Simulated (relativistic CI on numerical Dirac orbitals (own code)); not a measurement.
Bh XCIX: computed level list

Calculated at this level of theory: Dirac-Coulomb-Breit CI, separate exchange-only KLI orbitals for each configuration, QED by a radiative potential, unscaled Slater integrals (own radial code, finite nucleus).

CI space (outside the closed core 1s2): 2s2 2p5, 2s 2p6, 2s2 2p4 3s, 2s2 2p4 3p, 2s2 2p4 3d, 2p6 3s, 2p6 3p, 2s 2p5 3s, 2p6 3d, 2s 2p5 3p, 2s2 2p4 4s, 2s2 2p4 4p, 2s 2p5 3d, 2s2 2p4 4d, 2s2 2p3 3s2, 2s2 2p4 4f. Levels of other configurations are missing.

The lowest level is 2s2 2p5 2P°_3/2, with 100 % of that term; Hund's rules for 2s2 2p5 give 2P° with J = 3/2, in agreement.

```tsv
No.	Configuration	Term	J	E (eV)	%	Next component (%)	Landé g	Lifetime (s)
1	2s2 2p5	2P°	3/2	0.0	100		1.256	
2	2s2 2p5	2P°	1/2	8551.4	100		0.543	1.96e-13
3	2s 2p6	2S	1/2	9420.4	100		1.880	9.21e-16
4	2s2 2p4 3s	4P	5/2	17142.6	67	33 2D	1.397	3.59e-15
5	2s2 2p4 3s	2P	3/2	17162.3	56	33 2D	1.118	6.01e-16
6	2s2 2p4 3s	2S	1/2	17260.4	66	23 4P	1.954	1.20e-15
7	2s2 2p4 3p	2D°	5/2	17391.4	37	26 4D°	1.130	6.66e-14
8	2s2 2p4 3p	4P°	3/2	17393.8	30	26 2P°	1.386	1.41e-13
9	2s2 2p4 3p	2P°	1/2	17502.1	74	19 4D°	0.617	8.20e-14
10	2s2 2p4 3p	4D°	7/2	19843.7	67	33 2F°	1.276	1.13e-14
11	2s2 2p4 3p	2D°	5/2	19845.2	52	39 4P°	1.273	1.13e-14
12	2s2 2p4 3p	2P°	1/2	19847.2	52	37 2S°	1.212	1.14e-14
13	2s2 2p4 3p	2P°	3/2	19932.0	49	28 2D°	1.270	9.41e-15
14	2s2 2p4 3p	2P°	3/2	19978.8	71	11 4D°	1.295	1.13e-14
15	2s2 2p4 3d	2F	7/2	20073.6	39	30 2G	1.048	1.67e-14
16	2s2 2p4 3d	4D	5/2	20078.4	30	30 2F	1.086	1.25e-15
17	2s2 2p4 3d	4D	3/2	20079.9	31	31 2D	1.145	4.50e-15
18	2s2 2p4 3d	4P	1/2	20086.4	54	24 2P	1.712	4.74e-16
19	2s2 2p4 3d	2D	3/2	20190.2	70	17 4F	0.779	2.63e-15
20	2s2 2p4 3d	4F	9/2	20553.9	67	33 2G	1.208	6.58e-13
21	2s2 2p4 3d	2F	7/2	20555.1	50	40 4D	1.205	2.46e-13
22	2s2 2p4 3d	2P	1/2	20579.2	65	21 2S	1.089	2.91e-16
23	2s2 2p4 3d	2D	5/2	20614.9	53	20 4P	1.190	1.18e-16
24	2s2 2p4 3d	2P	3/2	20616.1	47	32 2D	1.182	1.08e-16
25	2s2 2p4 3d	2D	5/2	20686.8	70	9 4D	1.169	2.39e-16
26	2s2 2p4 3s	4P	3/2	25738.9	85	10 2P	1.604	1.27e-14
27	2s2 2p4 3s	2D	5/2	25751.1	59	29 4P	1.268	4.86e-15
28	2s2 2p4 3s	2P	1/2	25755.6	66	33 4P	1.263	7.25e-16
29	2s2 2p4 4s	4P	5/2	25759.4	60	29 2D	1.384	1.44e-15
30	2s2 2p4 3s	2D	3/2	25761.5	32	30 2s2 2p4 4s 2P	1.015	1.10e-15
31	2s2 2p4 3s	2D	3/2	25770.7	34	25 2s2 2p4 4s 2P	1.002	6.37e-16
32	2s2 2p4 4p	2D°	5/2	25858.1	37	26 4D°	1.134	1.57e-15
33	2s2 2p4 4p	4P°	3/2	25859.2	30	26 2P°	1.381	1.54e-15
34	2s2 2p4 4s	2S	1/2	25872.6	66	22 4P	1.975	1.15e-15
35	2s2 2p4 4p	2P°	1/2	25969.8	73	19 4D°	0.648	1.57e-15
36	2s2 2p4 3p	4P°	1/2	25972.8	50	27 4D°	1.703	8.09e-14
37	2s2 2p4 3p	4D°	3/2	25976.1	52	23 2D°	1.080	9.70e-14
38	2s2 2p4 3p	2F°	5/2	25982.7	52	30 2D°	0.984	8.76e-14
39	2s2 2p4 3p	2P°	3/2	26086.4	45	24 2D°	1.252	4.65e-14
40	2s 2p5 3s	4P°	5/2	26480.5	100		1.519	1.81e-15
41	2s 2p5 3s	2P°	3/2	26534.7	71	28 4P°	1.348	6.01e-16
42	2s 2p5 3s	2P°	1/2	26646.9	87	11 4P°	0.827	4.07e-16
43	2s 2p5 3s	2P°	3/2	26671.3	82	17 4P°	1.343	8.39e-16
44	2s 2p5 3p	2D	5/2	26733.6	44	39 4D	1.252	2.91e-16
45	2s 2p5 3p	4P	3/2	26739.4	44	28 4S	1.576	6.15e-16
```

Energies count from the lowest computed level; ° marks odd parity; lifetimes are radiative, by E1, M1, E2, M2 decay to levels of this space only.

The mean weight of the leading LS term, summed over parents, in these 45 levels is 59 %, and that of the leading jj configuration (from the same eigenvectors) 97 %, so jj coupling describes them better and the LS labels are nominal.

At this charge energies of transitions that change n are usually good to better than 1 %, and those within a shell (Δn = 0) to a few per cent.

LS names give the leading component of a level, which can be under half, so a name can repeat, a term be missing and a line seem to break the LS rules.

Timing: the run behind this needed 0.6 s on one thread (processor not recorded).
